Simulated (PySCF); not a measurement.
Several molecules and their computed UV-vis stick spectra, shuffled. Computed with TDDFT PBE0/def2-SVPD, vertical, gas phase, core orbitals frozen in the response (PySCF 2.14.0, density-fitted response routines). Geometries: PBE0-D3(BJ)/def2-SVP; one conformer of each isolated species. Triplets are in the Tamm–Dancoff approximation. Atoms past krypton carry core potentials; spin–orbit coupling is left out.

A. `[SiH3]OC=C=S`
B. `[CH2]=[Ta]([Cl])([Cl])[Cl]`
C. `C1=Cc2cccc3cccc1c23`
D. `c1(ccccc1)[PH2+][BH3-]`
E. `N#[C][Ge]([C]#N)([C]#N)[C]#N`

Lowest singlet levels (six at most, fewer where fewer were computed) with oscillator strengths:

1. 2.40 eV (f 0.003); 3.16 eV (f 0.008); 3.27 eV (f 0.000); 4.75 eV (f 0.016); 5.02 eV (f 0.000); 5.45 eV (f 0.027); T1 2.07 eV
2. 1.56 eV (f 0.000); 4.95 eV (f 0.000); 5.09 eV (f 0.001); 5.50 eV (f 0.046); 5.57 eV (f 0.002); 5.73 eV (f 0.007); T1 1.13 eV
3. 6.69 eV (f 0.000); 6.79 eV (f 0.000 summed over 3 states); 6.97 eV (f 0.000 summed over 2 states); 7.01 eV (f 0.000 summed over 3 states) [of 10 roots; the last level is left out, as the window may have cut its degenerate partner]; T1 5.56 eV
4. 3.14 eV (f 0.006); 3.93 eV (f 0.101); 4.25 eV (f 0.097); 5.00 eV (f 0.022); 5.73 eV (f 0.507); 5.78 eV (f 0.000); T1 2.34 eV
5. 5.30 eV (f 0.001); 5.77 eV (f 0.181); 6.18 eV (f 0.002); 6.23 eV (f 0.008); 6.46 eV (f 0.095); 6.50 eV (f 0.311); T1 3.97 eV

**Question.** Match each spectrum to its molecule.

**Answer.** 1 = B, 2 = A, 3 = E, 4 = C, 5 = D.
- A: S1 at 1.56 eV, HOMO→LUMO (100%); Löwdin shares by element: HOMO carbon 42%, sulfur 39%, oxygen 15%; LUMO carbon 47%, sulfur 41%, oxygen 5%; HOMO -6.10 and LUMO -2.78 eV; point group Cs, 2 of its 6 listed states under f = 0.0005.
- B: S1 at 2.40 eV, HOMO→LUMO (99%); for S1 the Löwdin share of tantalum is 29% in HOMO and 68% in LUMO; HOMO -7.09 and LUMO -2.95 eV; point group Cs, 2 of its 6 listed states under f = 0.0005.
- C: S1 at 3.14 eV, HOMO→LUMO (96%); Löwdin shares by element: HOMO carbon 64% or more (atoms not listed hold the other 36%); LUMO carbon 42% or more (atoms not listed hold the other 58%); HOMO -6.39 and LUMO -2.18 eV; point group C2v, 1 of its 6 listed states under f = 0.0005.
- D: S1 at 5.30 eV, HOMO→LUMO+1 (49%), HOMO-1→LUMO (48%); Löwdin shares by element: HOMO carbon 36% or more, boron 11%, phosphorus 9% (atoms not listed hold the other 44%); LUMO carbon 63% or more (atoms not listed hold the other 37%); HOMO -7.67 and LUMO -1.18 eV; point group Cs.
- E: S1 at 6.69 eV, HOMO-1→LUMO/LUMO+1/LUMO+2 (≥17%), HOMO→LUMO/LUMO+1/LUMO+2 (≥15%), HOMO-2→LUMO/LUMO+1/LUMO+2 (≥12%); Löwdin shares by element: HOMO (one of a set within 0.03 eV) nitrogen 53% or more, carbon 19% or more (atoms not listed hold the other 28%); LUMO (one of a set within 0.03 eV) germanium 24%, carbon 23% or more, nitrogen 10% or more (atoms not listed hold the other 43%); HOMO -11.39 and LUMO -2.83 eV; point group Td, 9 of its 9 listed states under f = 0.0005.

A slash joins orbitals within 0.01 eV of each other, whose weights are summed (≥ marks a lower bound).

Cost: 5 timed runs behind this (TDDFT PBE0/def2-SVPD; inputs of 7 to 20 atoms) took 16 s to 3.7 min of wall time each (median 2.9 min), on 1 to 2 threads of Arm Neoverse V1 or Intel Xeon at 2.5 GHz (where recorded). Some hosts were shared, so the times are rough.
